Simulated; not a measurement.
Ni15+, configuration [Ne] 3s2 3p1. Method: scalar-relativistic Kohn-Sham, exchange-only B88, spin-polarised, spherical densities, point nucleus; open shells are filled with parallel spins first; computed with a radial shooting solver on a logarithmic mesh with Libxc functionals.

Local quantities along the radius. ELF = 1/(1 + alpha^2) is the electron localisation function; alpha = (tau - tau_W)/tau_unif compares the Pauli kinetic energy density with that of the uniform gas (summed over spins). tau is taken from the large components.

```
   r/bohr * ELF (the largest magnitude, 1, reaches the edge; | marks zero)
 0.001787 |                                                      *
 0.002236 |                                                      *
 0.002797 |                                                      *
   0.0035 |                                                      *
 0.004378 |                                                      *
 0.005477 |                                                      *
 0.006798 |                                                      *
 0.008505 |                                                      *
  0.01064 |                                                      *
  0.01331 |                                                      *
  0.01665 |                                                      *
  0.02083 |                                                      *
  0.02607 |                                                      *
  0.03261 |                                                     *
   0.0408 |                                                  *
  0.05104 |                                         *
  0.06335 |                         *
  0.07925 |               *
  0.09915 |                *
    0.124 |                             *
   0.1552 |                                         *
   0.1942 |                                              *
   0.2429 |                                             *
   0.3039 |                             *
   0.3802 |       *
   0.4756 |          *
    0.595 |                                       *
   0.7385 |                                                *
   0.9239 |                                             *
    1.156 |                         *
    1.446 | *
    1.809 *
```

On this mesh the ELF has minima near r = 0.089, 0.43 bohr, which separate the shells, and maxima near 0.22 (0.86), 0.74 (0.90).

Run time: the run behind this took 0.13 s on one thread of Arm Neoverse N1. The host was shared with other jobs.
